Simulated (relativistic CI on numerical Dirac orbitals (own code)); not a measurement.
# What each ingredient does to the levels of Mt V

Base calculation: Dirac-Coulomb-Breit CI, separate exchange-only KLI orbitals for each configuration, model QED (radiative potential, 1s self-energy scaled to tabulated hydrogen-like ionisation energies), valence Slater integrals scaled by 0.85, P86 correlation energy added to each configuration.

Configuration list (outside the closed core [Xe] 4f14 5d10 5f14 6s2): 6p⁶6d⁵, 6p⁶6d⁴7s, 6p⁶6d⁴7p, 6p⁶6d⁴6f, 6p⁶6d³7s7p, 6p⁶6d⁴7d, 6p⁶6d⁴8s, 6p⁶6d⁴8p, 6p⁵6d⁶, 6p⁶6d³6f7s, 6p⁶6d⁴9s, 6p⁶6d⁴8d, 6p⁶6d⁴7f, 6p⁶6d⁴5g, 6p⁶6d⁴9p, 6p⁶6d⁴9d, 6p⁶6d³7p8s, 6p⁶6d³5g7p, 6p⁶6d³7s², 6p⁶6d²7s²7p, 6p⁶6d²6f7s², 6p⁶6d²7s²7d, 6p⁶6d²7s²8s, 6p⁶6d²7s²8p, 6p⁶6d³7s8s, 6p⁶6d²7s7p8s, 6p⁶6d²6f7s8s, 6p⁶6d²7s7d8s, 6p⁶6d²7s8s², 6p⁶6d²7s8s8p, 6p⁶6d³7p², 6p⁶6d²7s7p², 6p⁶6d²7p³, 6p⁶6d²6f7p², 6p⁶6d²7p²7d, 6p⁶6d²7p²8s, 6p⁶6d²7p²8p. Double excitations out of closed p, d and f shells are left out; levels of such configurations are missing from the list, as are those of other unlisted configurations, and high levels can miss mixing partners.

The lowest level and the first level of each name with at least 55 % of one term (blank where a level has no safe partner in the second run):

```csv
Level,Base (cm⁻¹),Shift (cm⁻¹)
6p⁶6d⁵ ⁶S5/2,0.0,0.0
6p⁶6d⁴7s ⁶D3/2,25013.2,-73.3
6p⁶6d⁴7s ⁶D5/2,30785.0,-619.4
6p⁶6d⁵ ²I11/2,39951.0,+2584.9
6p⁶6d⁵ ²I13/2,44894.2,+3281.6
6p⁶6d⁴7s ⁴H11/2,56315.7,+2247.5
6p⁶6d⁴7s ⁴H13/2,59678.1,+2485.6
6p⁶6d⁴7s ⁴D3/2,63308.1,+3322.6
```

At this charge configurations can still be misplaced by up to about 7 % of their energy. Levels and lines within the n = 5 or 6 shells can be off by up to 10 % or somewhat more, and those that change n by about 2 %, since core polarisation is missing.

Question: One thing was changed in a second run, which moved the levels as shown. Which?
A. QED terms removed
B. configuration mixing switched off
C. only the first 3 configurations
D. Breit term removed
E. Slater integrals left unscaled
F. self-excluded LDA correlation estimate

Answer: E. Slater integrals left unscaled. Scaling acts on the splittings between terms and on the mixing, and leaves the fine structure of pure LS terms nearly alone; in jj coupling it moves the levels of one term differently.

LS names give the leading component of a level, which can be under half, so a name can repeat, a term be missing and a line seem to break the LS rules.

Cost: two timed runs behind this took 16 s of wall time each, on one thread of Arm Neoverse V1. The hosts were shared with other jobs, which can slow a run.
